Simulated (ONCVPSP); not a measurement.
## Logarithmic derivatives: Ge (Z = 32), ONCV

- Element: germanium (Ge)
- Generator: ONCVPSP 4.0.1
- Type: optimised norm-conserving Vanderbilt (ONCV)
- Functional: Wu-Cohen
- Relativity: scalar-relativistic
- Frozen core: [Ar] 3d10
- Valence charge: 4
- Reference configuration: 4s2 4p2
- Partial waves: 4s: rc 1.60 bohr, ncon 5, nbas 8, qcut 4.1 1/bohr, 1 projector; 4p: rc 2.20 bohr, ncon 4, nbas 8, qcut 4.3 1/bohr, 2 projectors, debl 4 Ha
- Local potential: polynomial inside 1.05 bohr (lpopt 5, dvloc0 -1 Ha)
- Core correction: none

The phase is arctan(r·R′/R) of the radial function R(r), unwrapped; energies in Ha, scanned from -2 to 5 Ha. A pole is an energy at which the radial function vanishes at the test radius. The pseudo phase is shifted by a multiple of π to meet the all-electron one at the reference energy, and phase errors are pseudo minus all-electron; the curves can meet again beyond the range given. Levels narrower than the energy grid can be missing from the lists of poles.

**Question.** For each channel, where are the poles, and over which energies does the pseudopotential scatter like the atom?

**Answer.**

```json
{"channel": "s", "radius (bohr)": "1.62", "reference energy (Ha)": "-0.43", "poles, all-electron": "2.91", "poles, pseudo": "2.65", "unbroken range about the reference energy with phases within 0.05 rad": "below 3.7", "phase error 1 Ha above the reference energy (rad)": "-0.003"}
{"channel": "p", "radius (bohr)": "2.23", "reference energy (Ha)": "-0.14", "poles, all-electron": "1.14", "poles, pseudo": "1.13", "unbroken range about the reference energy with phases within 0.05 rad": "the whole range", "phase error 1 Ha above the reference energy (rad)": "-0.002"}
```

Note: ghosts flagged at negative energy: s at -81.8 eV; GHOST(+) flagged for p at 157.5 eV. A true bound ghost makes a file unfit for plane-wave use.

Phases in the p channel:

```
E (Ha)  all-electron  pseudo
 -1.98         1.232   1.230
 -1.80         1.203   1.201
 -1.62         1.166   1.165
 -1.44         1.119   1.117
 -1.26         1.056   1.054
 -1.08         0.965   0.963
 -0.90         0.829   0.827
 -0.72         0.608   0.606
 -0.54         0.245   0.243
 -0.36        -0.261  -0.262
 -0.18        -0.723  -0.723
  0.00        -1.023  -1.023
  0.18        -1.205  -1.206
  0.36        -1.323  -1.324
  0.54        -1.405  -1.406
  0.72        -1.467  -1.468
  0.90        -1.516  -1.518
  1.08        -1.557  -1.559
  1.26        -1.595  -1.597
  1.44        -1.630  -1.633
  1.62        -1.665  -1.668
  1.80        -1.702  -1.706
  1.98        -1.743  -1.748
  2.16        -1.792  -1.798
  2.34        -1.855  -1.863
  2.52        -1.942  -1.953
  2.70        -2.074  -2.089
  2.88        -2.299  -2.320
  3.06        -2.708  -2.737
  3.24        -3.324  -3.347
  3.42        -3.837  -3.845
  3.60        -4.124  -4.126
  3.78        -4.285  -4.285
  3.96        -4.385  -4.385
  4.14        -4.451  -4.452
  4.32        -4.500  -4.502
  4.50        -4.537  -4.540
  4.68        -4.566  -4.572
  4.86        -4.590  -4.598
```

Cost: the ONCVPSP run behind this needed 3.6 s of wall time on one thread (processor not recorded).
